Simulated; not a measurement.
Results of a calculation; reference values are marked as such.
The fermium ion Fm56+, configuration [Kr] 4d8.

Level of theory: scalar-relativistic Kohn-Sham, r2SCAN, spin-polarised, spherical densities, finite nucleus; open shells are filled with parallel spins first (spin-orbit coupling, left out, can overturn this in heavy ions); meta-GGA in the generalised Kohn-Sham scheme; Fermi nuclear charge, rms radius 5.89 fm (estimated from 0.836 A^(1/3) + 0.57 fm) (a radial shooting solver on a logarithmic mesh with Libxc functionals).

Energy parts (hartree):
total: -32351.4590
kinetic: 40029.1795
electron-nucleus: -78300.7906
Hartree: 6345.1987
exchange-correlation: -425.0465

Orbitals (lengths in bohr, moments of r in powers of bohr):
[
 {"orbital": "1s up", "occ.": "1", "eigenvalue (hartree)": "-5354.531", "<r>": "0.01200", "<1/r>": "143.7"},
 {"orbital": "1s down", "occ.": "1", "eigenvalue (hartree)": "-5354.530", "<r>": "0.01200", "<1/r>": "143.7"},
 {"orbital": "2s up", "occ.": "1", "eigenvalue (hartree)": "-1124.857", "<r>": "0.05030", "<1/r>": "33.97"},
 {"orbital": "2s down", "occ.": "1", "eigenvalue (hartree)": "-1124.684", "<r>": "0.05030", "<1/r>": "33.98"},
 {"orbital": "2p up", "occ.": "3", "eigenvalue (hartree)": "-925.6400", "<r>": "0.04810", "<1/r>": "26.92"},
 {"orbital": "2p down", "occ.": "3", "eigenvalue (hartree)": "-925.4891", "<r>": "0.04809", "<1/r>": "26.92"},
 {"orbital": "3s up", "occ.": "1", "eigenvalue (hartree)": "-371.0639", "<r>": "0.1290", "<1/r>": "12.53"},
 {"orbital": "3s down", "occ.": "1", "eigenvalue (hartree)": "-371.0239", "<r>": "0.1290", "<1/r>": "12.53"},
 {"orbital": "3p up", "occ.": "3", "eigenvalue (hartree)": "-316.2432", "<r>": "0.1347", "<1/r>": "10.59"},
 {"orbital": "3p down", "occ.": "3", "eigenvalue (hartree)": "-316.1927", "<r>": "0.1347", "<1/r>": "10.59"},
 {"orbital": "3d up", "occ.": "5", "eigenvalue (hartree)": "-275.5284", "<r>": "0.1229", "<1/r>": "9.698"},
 {"orbital": "3d down", "occ.": "5", "eigenvalue (hartree)": "-275.4058", "<r>": "0.1229", "<1/r>": "9.696"},
 {"orbital": "4s up", "occ.": "1", "eigenvalue (hartree)": "-167.2574", "<r>": "0.2626", "<1/r>": "5.878"},
 {"orbital": "4s down", "occ.": "1", "eigenvalue (hartree)": "-166.9010", "<r>": "0.2626", "<1/r>": "5.876"},
 {"orbital": "4p up", "occ.": "3", "eigenvalue (hartree)": "-147.6234", "<r>": "0.2794", "<1/r>": "5.161"},
 {"orbital": "4p down", "occ.": "3", "eigenvalue (hartree)": "-147.2776", "<r>": "0.2796", "<1/r>": "5.157"},
 {"orbital": "4d up", "occ.": "5", "eigenvalue (hartree)": "-131.3813", "<r>": "0.2791", "<1/r>": "4.761"},
 {"orbital": "4d down", "occ.": "3", "eigenvalue (hartree)": "-131.0282", "<r>": "0.2792", "<1/r>": "4.759"}
]

The highest occupied level is 4d down at -3565.5 eV. The electron density at the nucleus is 1.366e+07 e/bohr^3 (large components only). Spin moment in Bohr magnetons: 2. Summed over all electrons, <r^2> = 1.763 bohr^2, which gives a Langevin (diamagnetic) susceptibility term of -1.4 x 10^-6 cm^3/mol.

Cost: the run behind this took 0.16 s (wall time) on one thread (processor not recorded).
